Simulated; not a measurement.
Values are calculated unless marked as measured or tabulated.
Md IV, 98 electrons, occupied as [Rn] 5f12 (the NIST ground configuration).

Code: a radial shooting solver on a logarithmic mesh with Libxc functionals. Model: Dirac Kohn-Sham, PBE, spin-unpolarised, spherical densities, point nucleus; open shells are shared between the two j in proportion to 2j + 1.

Energy parts (eV):
part                       energy
total                  -975699.66
kinetic                1275801.53
electron-nucleus      -2591745.31
Hartree                 355804.45
exchange-correlation    -15560.33

Orbitals (lengths in bohr, moments of r in powers of bohr; r(max) is where P^2 peaks):
\begin{tabular}{lrrrrrrr}
orbital & occ. & eigenvalue (eV) & <1/r> & <r^2> & r(max) & <r^4> & small-component weight \\ \hline
1s1/2 & 2 & -146273.1 & 148.2 & 0.0001977 & 0.006739 & 1.161e-07 & 1.60e-01 \\
2s1/2 & 2 & -28360.65 & 38.27 & 0.002867 & 0.04172 & 0.00001496 & 3.84e-02 \\
2p1/2 & 2 & -27406.92 & 38.06 & 0.001932 & 0.02889 & 8.313e-06 & 3.86e-02 \\
2p3/2 & 4 & -21236.80 & 25.41 & 0.003089 & 0.03909 & 0.00001881 & 3.11e-02 \\
3s1/2 & 2 & -7384.496 & 13.71 & 0.01867 & 0.1186 & 0.0005327 & 1.34e-02 \\
3p1/2 & 2 & -6955.090 & 13.57 & 0.01662 & 0.1092 & 0.0004446 & 1.33e-02 \\
3p3/2 & 4 & -5498.589 & 10.21 & 0.02264 & 0.1292 & 0.0008033 & 1.11e-02 \\
3d3/2 & 4 & -4852.904 & 10.11 & 0.01678 & 0.09856 & 0.0004958 & 1.10e-02 \\
3d5/2 & 6 & -4575.971 & 9.508 & 0.01835 & 0.1037 & 0.0005825 & 1.05e-02 \\
4s1/2 & 2 & -2000.095 & 5.869 & 0.08501 & 0.2629 & 0.01034 & 5.02e-03 \\
4p1/2 & 2 & -1802.247 & 5.742 & 0.08389 & 0.2582 & 0.01030 & 4.91e-03 \\
4p3/2 & 4 & -1405.060 & 4.593 & 0.1094 & 0.2959 & 0.01736 & 4.07e-03 \\
4d3/2 & 4 & -1101.475 & 4.421 & 0.1062 & 0.2824 & 0.01726 & 3.85e-03 \\
4d5/2 & 6 & -1031.554 & 4.209 & 0.1139 & 0.2927 & 0.01977 & 3.66e-03 \\
4f5/2 & 6 & -631.5140 & 3.973 & 0.1025 & 0.2438 & 0.01815 & 3.31e-03 \\
4f7/2 & 8 & -611.9745 & 3.894 & 0.1060 & 0.2482 & 0.01936 & 3.23e-03 \\
5s1/2 & 2 & -484.1090 & 2.666 & 0.3457 & 0.5337 & 0.1668 & 1.76e-03 \\
5p1/2 & 2 & -402.3660 & 2.548 & 0.3681 & 0.5445 & 0.1923 & 1.65e-03 \\
5p3/2 & 4 & -298.5856 & 2.106 & 0.4807 & 0.6191 & 0.3287 & 1.33e-03 \\
5d3/2 & 4 & -181.1062 & 1.888 & 0.5775 & 0.6536 & 0.4997 & 1.10e-03 \\
5d5/2 & 6 & -165.8203 & 1.802 & 0.6233 & 0.6767 & 0.5838 & 1.03e-03 \\
6s1/2 & 2 & -91.4102 & 1.113 & 1.653 & 1.114 & 3.918 & 4.32e-04 \\
6p1/2 & 2 & -66.7143 & 0.9922 & 2.033 & 1.204 & 6.113 & 3.50e-04 \\
6p3/2 & 4 & -50.0254 & 0.8060 & 2.872 & 1.415 & 12.26 & 2.45e-04 \\
5f5/2 & 5.14286 & -36.6969 & 1.302 & 1.257 & 0.7927 & 3.179 & 5.78e-04 \\
5f7/2 & 6.85714 & -34.4271 & 1.263 & 1.341 & 0.8094 & 3.675 & 5.49e-04 \\
\end{tabular}

The highest occupied level is 5f7/2 at -34.427 eV. For comparison, the ionisation energy in NIST's Atomic Spectra Database is 40.0 eV (semi-empirical). In exact Kohn-Sham theory the highest level is minus the ionisation energy, but local and semilocal functionals leave it too shallow, through self-interaction and a potential that decays too fast; potentials with the right tail come closer. Summed over all electrons, <r^2> = 47.63 bohr^2, which gives a Langevin (diamagnetic) susceptibility term of -37.7 x 10^-6 cm^3/mol.

Beside tabulated values, note that spin-unpolarised runs miss the spin-polarisation part of the exchange energy of open shells.

Timing: the calculation behind this took 0.3 s of wall time on one thread (processor not recorded).
